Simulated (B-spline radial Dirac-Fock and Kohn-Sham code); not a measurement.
# Th: photoemission with 3670 eV photons

System: the Th atom in the configuration [Rn] 6d2 7s2.

Calculated with a radial B-spline solver, using Dirac-Hartree-Slater photoionisation with all multipoles and Dirac-Fock thresholds. The asymmetry parameter β is from the dipole term alone. Kinetic energies are from the vacuum level. Open shells are spread statistically over j, without multiplet splitting.

The last column is dσ/dΩ = σ/(4π) · [1 + β P₂(cos θ)] at θ = 90° from the polarisation vector of linearly polarised light.

| subshell | electrons | binding (eV) | kinetic (eV) | σ (kb) | β | dσ/dΩ (kb/sr) |
| --- | --- | --- | --- | --- | --- | --- |
| M4 (3d3/2) | 4 | 3501.6 | 168.4 | 176 | 0.36 | 11.6 |
| M5 (3d5/2) | 6 | 3343.0 | 327.0 | ? | ? | ? |
| N1 (4s) | 2 | 1344.9 | 2325.1 | 8.54 | 1.78 | 0.0742 |
| N2 (4p1/2) | 2 | 1186.1 | 2483.9 | 10.7 | 1.62 | 0.160 |
| N3 (4p3/2) | 4 | 982.3 | 2687.7 | 26.1 | 1.60 | 0.414 |
| N4 (4d3/2) | 4 | 727.5 | 2942.5 | 29.0 | 1.35 | 0.756 |
| N5 (4d5/2) | 6 | 689.9 | 2980.1 | 40.0 | 1.36 | 1.02 |
| N6 (4f5/2) | 6 | 353.4 | 3316.6 | 14.9 | 1.06 | 0.559 |
| N7 (4f7/2) | 8 | 344.2 | 3325.8 | 18.5 | 1.04 | 0.711 |
| O1 (5s) | 2 | 307.0 | 3363.0 | 2.34 | 1.80 | 0.0182 |
| O2 (5p1/2) | 2 | 244.3 | 3425.7 | 2.69 | 1.71 | 0.0311 |
| O3 (5p3/2) | 4 | 198.1 | 3471.9 | 6.09 | 1.68 | 0.0773 |
| O4 (5d3/2) | 4 | 103.0 | 3567.0 | 5.21 | 1.42 | 0.120 |
| O5 (5d5/2) | 6 | 96.13 | 3573.9 | 7.10 | 1.40 | 0.168 |
| P1 (6s) | 2 | 53.65 | 3616.4 | 0.504 | 1.81 | 0.00381 |
| P2 (6p1/2) | 2 | 33.56 | 3636.4 | 0.499 | 1.72 | 0.00550 |
| P3 (6p3/2) | 4 | 25.46 | 3644.5 | 1.05 | 1.70 | 0.0127 |
| P4 (6d3/2) | 0.8 | 5.38 | 3664.6 | 0.0926 | 1.43 | 0.00210 |
| P5 (6d5/2) | 1.2 | 5.05 | 3665.0 | 0.118 | 1.41 | 0.00278 |
| Q1 (7s) | 2 | 5.41 | 3664.6 | 0.0592 | 1.81 | 0.000446 |

Task: What are σ and β for M5 (3d5/2)?

Result: σ = 245 kb, the largest of all subshells and 41 % of the total, and β = 0.61, which gives dσ/dΩ = 13.5 kb/sr.

Run: 6.2 s of CPU time on 1 thread of Intel(R) Xeon(R) Platinum 8488C (shared host), peak memory 0.51 GiB.
